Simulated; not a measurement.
C2H6BO2, charge +1, triplet, at a GFN2-xTB geometry of the parent state (a state made from the parent by changing its charge; the spin is typed, not shown lowest); MP2/def2-SVP.

Here is a job for the program.
Input:
```yaml
crystal:
  periodic: [false, false, false]
  atoms:
    - {symbol: C, position_ang: [2.57107882, 0.39812957, 0.27643580]}
    - {symbol: O, position_ang: [1.18896091, 0.12638107, 0.27170572]}
    - {symbol: B, position_ang: [0.00093507, -0.00662441, 0.00002942]}
    - {symbol: O, position_ang: [-1.17715504, -0.21001889, -0.27133430]}
    - {symbol: C, position_ang: [-2.58048468, -0.33149444, -0.27673172]}
    - {symbol: H, position_ang: [2.72426115, 1.46650936, 0.43936468]}
    - {symbol: H, position_ang: [3.02888197, -0.17135893, 1.08740417]}
    - {symbol: H, position_ang: [3.00306109, 0.09881213, -0.67998314]}
    - {symbol: H, position_ang: [-2.91391717, -0.73034551, 0.68278765]}
    - {symbol: H, position_ang: [-3.02319774, 0.65128439, -0.44876934]}
    - {symbol: H, position_ang: [-2.86177643, -1.01248767, -1.08214696]}
basis:
  gaussian:
    orbitals: def2-SVP
total_charge: 1
magnetization: {spin_polarized: true, initial_magnetization: 2}
correlation: {method: mp2}
```

Q: What does the program print? Leave out banner, timings and long lists.

A: 
```
Functional definition: HF
1002 factors; integrals over basis functions are off by at most 1.2e-3 eV
mean field evaluation 1: about -6875.1437 eV, gradient 3.4e1 eV
mean field evaluation 2: about -6875.2938 eV, gradient 3.4e1 eV
mean field evaluation 4: about -6881.2801 eV, gradient 4.4e0 eV
mean field evaluation 8: about -6882.3020 eV, gradient 8.1e-1 eV
mean field evaluation 16: about -6882.4986 eV, gradient 6.6e-2 eV
mean field evaluation 32: about -6881.7989 eV, gradient 5.2e0 eV
mean field evaluation 64: about -6882.4988 eV, gradient 1.8e-4 eV
mean field evaluation 96: about -6882.6846 eV, gradient 6.1e-1 eV
mean field evaluation 128: about -6882.6996 eV, gradient 6.8e-1 eV
mean field evaluation 160: about -6882.1016 eV, gradient 1.7e0 eV
mean field evaluation 192: about -6882.6995 eV, gradient 5.7e-2 eV
mean field evaluation 224: about -6882.0165 eV, gradient 9.8e-1 eV
mean field evaluation 256: about -6882.4440 eV, gradient 2.4e0 eV
mean field evaluation 288: about -6882.6079 eV, gradient 1.8e0 eV
mean field evaluation 320: about -6882.4988 eV, gradient 2.4e-2 eV
mean field -6882.70274019 eV, -252.9346604385 hartree, gradient 2.7e-6 eV, S^2 2.016006; 22 other end points of the search recorded, 0 dependent functions left out
5 core orbitals not correlated
reference -6882.70274019 eV, -252.9346604385 hartree; 15, 13 occupied and 80, 82 virtual orbitals, 1002 factors
second order -18.28578233 eV of doubles, -0.00000000 eV of singles
Total energy: -6900.98852252 eV, -253.6066505447 hartree
```
